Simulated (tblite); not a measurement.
Species: C₇H₆FO₂ (doublet state).
Bonds: C1–C2, C2–F3, C2–C4, C4–C5, C5–O6 (double), C5–C7, C7–C8 (double), C8–C9, C9–O10 (double), C4–C9. Hydrogens: H11, H12, H13 on C1; H14 on C4; H15 on C7; H16 on C8.

The geometry is computed with GFN2-xTB (gas phase). This method treats the open shell by occupation alone, without spin polarisation.

(1) What internal coordinates does the optimisation give?

Results:

(1) 
```
          bond  length (bohr)
         C1–C2          2.768
         C2–F3          2.526
         C2–C4          2.735
         C4–C5          2.978
 C5=O6, C9=O10          2.288
         C5–C7          2.718
         C7=C8          2.564
         C8–C9          2.743
         C4–C9          2.913
C1–H11, C1–H12          2.056
        C1–H13          2.087
        C4–H14          2.057
C7–H15, C8–H16          2.033
```

Bonds in one row agree within 0.02 bohr and their mean is given. A selection of angles:
```
    angle  degrees
 C1–C2–F3    117.2
 C1–C2–C4    122.6
 F3–C2–C4    118.1
 C2–C4–C5     98.3
 C2–C4–C9    113.3
 C5–C4–C9    103.9
 C4–C5–O6    123.7
 C4–C5–C7    105.0
 O6–C5–C7    131.3
 C5–C7–C8    113.0
 C7–C8–C9    111.6
C8–C9–O10    129.3
```

Dihedral angles: C1–C2–C4–C5 78° (synclinal); C2–C4–C5–O6 -67° (synclinal); C4–C5–C7–C8 5° (synperiplanar); C5–C7–C8–C9 -2° (synperiplanar); C7–C8–C9–O10 179° (antiperiplanar); C2–C4–C9–C8 -101° (anticlinal). The mirror-image conformer, all signs reversed, is as good.

C7 (carbon bonded to 2 C and H) is planar (angles 125.9°, 120.8° and 113.0°, sum 359.7°, 0.04 Å off the plane of its three neighbours). The 7 C–C bonds span 1.357 Å (C7=C8, drawn double) to 1.576 Å (C4–C5, drawn single), a spread of 0.219 Å. Of the pairs four or more bonds apart, O6···H13 is among the closest relative to their van der Waals radii: 2.22 Å, 82 % of the sum of Bondi's values. C2 (carbon bonded to 2 C and F) is almost planar (angles 122.6°, 118.1° and 117.2°, sum 357.9°, 0.12 Å off the plane of its three neighbours). C5 (carbon bonded to 2 C and O) is planar (angles 131.3°, 123.7° and 105.0°, sum 360.0°, 0.01 Å off the plane of its three neighbours). The 5-membered ring C4–C5–C7–C8–C9 has internal angles of 103.9° to 113.0°; it is almost planar, 0.03 Å rms from its mean plane, widest ring torsion 6°.

Point group: C1 (no symmetry element, even within 0.4 Å). Its GFN2-xTB frequencies are all real (lowest 60 cm⁻¹). 3 starts were optimised and ended at 0.00, 0.00 and 0.32 kcal/mol (GFN2-xTB); the lowest of these is shown.

The run took 0.65 s wall on one thread, Arm Neoverse V2 (aarch64), shared host with 32 logical CPUs at a one-minute load of 36. This is the geometry optimisation.
